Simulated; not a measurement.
Values are calculated unless marked as measured or tabulated.
Neutral rutherfordium inside a hard spherical wall (all orbitals vanish at R), configuration held at [Rn] 5f14 6d2 7s2 and not refilled when levels cross. Level of theory: scalar-relativistic Kohn-Sham, PBE, spin-unpolarised, spherical densities, point nucleus (a radial shooting solver on a logarithmic mesh with Libxc functionals). Eigenvalues in eV, with the zero of energy where the potential of the charges vanishes at infinity; a dash marks a level that is unbound or too diffuse for the functional's potential to be trusted. A positive occupied level is held by the wall or, in an anion where self-interaction has pushed it up, behind a barrier. The pressure on the wall is -dE/dV.

R (bohr)  E (hartree)  kinetic (hartree)    e(6p)    e(5f)   e(7s)   e(6d)  e(7p, empty)  e(7d, empty)  pressure (GPa)
free      -38524.7897          48611.120  -33.381  -17.454  -5.869  -2.130        -1.184             -               0
12        -38524.7895          48611.122  -33.353  -17.425  -5.849  -2.106        -1.105         1.988         0.00282
10        -38524.7884          48611.129  -33.262  -17.333  -5.788  -2.029        -0.916         3.131          0.0275
5         -38524.5661          48612.281  -29.241  -13.125  -1.649   1.945         7.089        21.737            23.8
4         -38524.0476          48614.535  -25.302   -8.799   5.057   6.867        18.597        41.110             139
3         -38521.6431          48624.865  -15.151    2.571  29.215  21.532        55.497        93.462            1350
2.5       -38517.0354          48644.096   -1.136   17.133  66.394  42.053        106.25        158.23            5700
2         -38501.9612          48702.834   35.752   49.802  163.07  94.267        227.39        302.31           31700
1.5       -38438.5869          48928.899   165.41   137.77  462.84  263.83        577.81        691.74          268000

Run times: 9 timed runs behind this took 0.29 to 0.42 s of wall time each (median 0.37 s), on one thread (processor not recorded).
